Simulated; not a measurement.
A set of 12 reactions (hydrogenolysis), with CCSD(T)/CBS values in kJ/mol:

```tsv
reaction	ΔE
`F/C=C/Cl` + H₂ → `C=CCl` + H–F	-115.1
`[SiH3][O][Al]([O][SiH3])[O][SiH3]` + H₂ → `[SiH3][O][AlH][O][SiH3]` + `O[SiH3]`	136.2
`[CH3][SbH][CH2]S` + H₂ → `[CH3][SbH2]` + CH₃SH	-33.2
`O[Si@]1(Cl)O[C@@H]1F` + H₂ → `O[Si@H]1O[C@H]1F` + HCl	74.9
`O/C=C/BF` + H₂ → `B/C=C/O` + H–F	118.8
`F[Si]1([SiH3])CS1` + H₂ → `[SiH3][SiH]1CS1` + H–F	108.6
`[Br][Au]` + H₂ → `[AuH]` + HBr	22.6
`CC[Te][SiH3]` + H₂ → `CC[TeH]` + SiH₄	40.7
`FC(F)(F)[SiH2]Cl` + H₂ → `[SiH3]Cl` + `FC(F)F`	-55.2
`F[Si](F)(F)[AlH2]` + H₂ → `F[SiH](F)[AlH2]` + H–F	146.3
`BN(C)[SiH2]Cl` + H₂ → `BN(C)[SiH3]` + HCl	88.6
`CC(C)(C)I` + H₂ → `CC(C)I` + CH₄	-56.0
```

Gas-phase electronic energies from the program, PBE0-D4/def2-TZVP geometries. CBS: MP2 limit from def2 TZ/QZ plus the TZ coupled-cluster correction, frozen cores. This one scheme is used for every species. Double bonds are as drawn, so ΔE can hold a change between cis and trans. Functionals use def2-TZVPP. B3LYP here is the variant with VWN-RPA as its local correlation; programs differ in this. Elements past krypton have def2 core potentials. For Au, Br, I, Sb, Te outer-core shells are correlated without core-valence functions, which leaves a few kJ/mol of doubt a bond. Scalar relativity is left out up to krypton. One conformer a species, not always the lowest.

**Question.** Give the mean, mean absolute and largest difference (level minus CCSD(T)/CBS, kJ/mol) for: PBE-D4, r2SCAN-D4, ωB97M-V, PBE, r2SCAN, PBE0, B3LYP, MP2/def2-TZVPP, SCS-MP2/def2-TZVPP, HF/def2-QZVPP, MP2/def2-QZVPP, SCS-MP2/def2-QZVPP, MP2/CBS(def2), CCSD/CBS(def2). (Best estimate.)

**Answer.** The calculation gave: 
```tsv
level	mean	mean absolute	largest
PBE-D4	0.4	6.2	20.2
r2SCAN-D4	4.5	7.3	18.6
ωB97M-V	1.9	6.5	14.1
PBE	-4.4	8.9	-20.0
r2SCAN	3.2	7.2	18.4
PBE0	-6.1	8.2	-18.9
B3LYP	-6.4	10.7	-25.4
MP2/def2-TZVPP	2.1	4.5	-8.5
SCS-MP2/def2-TZVPP	-1.4	3.5	-8.7
HF/def2-QZVPP	-10.0	18.6	-45.5
MP2/def2-QZVPP	3.9	5.6	9.6
SCS-MP2/def2-QZVPP	0.1	2.3	-5.6
MP2/CBS(def2)	4.9	6.5	12.8
CCSD/CBS(def2)	-3.3	3.5	-8.0
```

The largest T1 diagnostic in the set is 0.027, for `[AuH]` (customary mark 0.02).

CCSD(T)/CBS is a level of theory with its own doubt, and the functionals carry their triple-zeta basis error, so these figures describe this set and don't rank the functionals.

Wall times of runs on species here (2 to 16 atoms): PBE-D4/def2-TZVPP single point (33 runs), 0.1 to 7 s each on 2 to 4 threads, plus one NVIDIA H100 GPU for 2 of the runs; B97M-V/def2-TZVPP single point (31 runs), 0.15 to 18 s each on 2 to 4 threads, plus one NVIDIA H100 GPU for 2 of the runs; CCSD(T)/def2-TZVPP single point (33 runs), 0.1 s to 11 min each on 2 to 4 threads, plus one NVIDIA H100 GPU for 3 of the runs; PBE0-D4/def2-TZVP vibrational analysis (31 runs), 0.15 s to 5.2 min each on 2 to 4 threads, plus one NVIDIA H100 GPU for 2 of the runs. They ran on various AMD EPYC, Arm Neoverse and Intel Xeon processors (where recorded). Some hosts and some GPUs were shared with other jobs. The program was a development build.
